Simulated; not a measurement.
Results of a calculation; reference values are marked as such.
Dispersion coefficients C6 (hartree bohr^6) between ground-configuration atoms and ions, from the Casimir-Polder integral (3/pi) of alpha_A(iw) alpha_B(iw). Code: a radial shooting solver on a logarithmic mesh with Libxc functionals. Model: non-relativistic Kohn-Sham, LDA (Slater exchange, Perdew-Wang correlation), spin-polarised, spherical densities, point nucleus; open shells are filled with parallel spins first (spin-orbit coupling, left out, can overturn this in heavy ions). Response by self-consistent Sternheimer equations with the Hartree and adiabatic LDA kernel. For heavy and open-shell atoms this level of theory can miss by tens of per cent.

| C6 | N | Tc2+ | N3+ | At+ | I2+ |
|---|---|---|---|---|---|
| N | 28.01 |  |  |  |  |
| Tc2+ | 35.68 | 47.34 |  |  |  |
| N3+ | 7.599 | 9.743 | 2.065 |  |  |
| At+ | 85.96 | 109.2 | 23.32 | 264.4 |  |
| I2+ | 52.80 | 68.23 | 14.37 | 162.0 | 100.1 |

Static polarisabilities (bohr^3): N ([He] 2s2 2p3) 8.192, Tc2+ ([Kr] 4d5) 8.818, N3+ ([He] 2s2) 2.108, At+ ([Hg] 6p4) 25.90, I2+ ([Kr] 4d10 5s2 5p3) 14.31. The combination rule 2 Ca Cb / ((alpha_b/alpha_a) Ca + (alpha_a/alpha_b) Cb) gives 35.78 for N-Tc2+, against 35.68 from the integral.

Cost: 5 timed runs behind this needed 0.12 to 2 s of wall time each (median 0.8 s), on one thread (processor not recorded).
